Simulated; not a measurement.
Isolated molecules relaxed with PBE0-D4/def2-TZVP; ΔE leaves out vibrations. CCSD(T)/CBS adds triple-zeta CCSD(T) − MP2 to the extrapolated MP2 energy (def2 sets, frozen cores). This one scheme is used for every species. DFT in def2-TZVPP. B3LYP here is the variant with VWN-RPA as its local correlation; programs differ in this. For Ga outer-core shells are correlated without core-valence functions, which leaves a few kJ/mol of doubt a bond. Scalar relativity is left out up to krypton. One conformer a species, not always the lowest. Close contacts that the SMILES don't draw, and that count in the energies: Ga···S 2.62 Å in `S[CH2][GaH2]`.

Reaction (silylene formation by 1,1-elimination): `S[SiH2][CH2][GaH2]` → `S[CH2][GaH2]` + `[SiH2]`

```csv
level,ΔE (eV),difference from CCSD(T)/CBS
r2SCAN0-D4,3.88,0.24
ωB97M-V,3.59,-0.05
r2SCAN,3.79,0.15
PBE0,3.68,0.04
B3LYP,3.45,-0.19
BHLYP,3.62,-0.02
CAM-B3LYP,3.59,-0.05
HF/def2-SVP,3.50,-0.14
HF/CBS(def2),3.57,-0.07
MP2/CBS(def2),3.89,0.25
CCSD(T)/CBS,3.64,0
```

Largest T1 diagnostic among the species: 0.014.

From r2SCAN to r2SCAN0 (25 % exact exchange), in def2-TZVPP and without D4, ΔE moves by +0.06 eV. Leaving LDA and LC-ωPBE aside and taking each functional with its dispersion term where it has one, the values, not all of them listed here, spread over 0.45 eV, from BLYP-D4 to r2SCAN0-D4. LDA lies +0.27 eV from PBE without D4. At CCSD(T), def2-SVP lies −0.26 eV from the extrapolated value and def2-TZVPP −0.08 eV.

CCSD(T)/CBS has its own doubt, a few kJ/mol and more with outer-core shells, so smaller differences from it don't rank the levels.

Wall-clock times of runs on species here (3 to 11 atoms): BLYP-D4/def2-TZVPP single point (3 runs), 0.25 to 2.1 s each; r2SCAN0-D4/def2-TZVPP single point (3 runs), 0.5 to 5.5 s each; wB97M-V/def2-TZVPP single point (3 runs), 0.85 to 13 s each; PBE0-D4/def2-TZVP vibrational analysis (3 runs), 0.9 to 93 s each. They ran on 2 to 4 threads of AMD EPYC 9R45 or Arm Neoverse V2 (where recorded). Some hosts were shared, so the times are rough. The program was a development build.
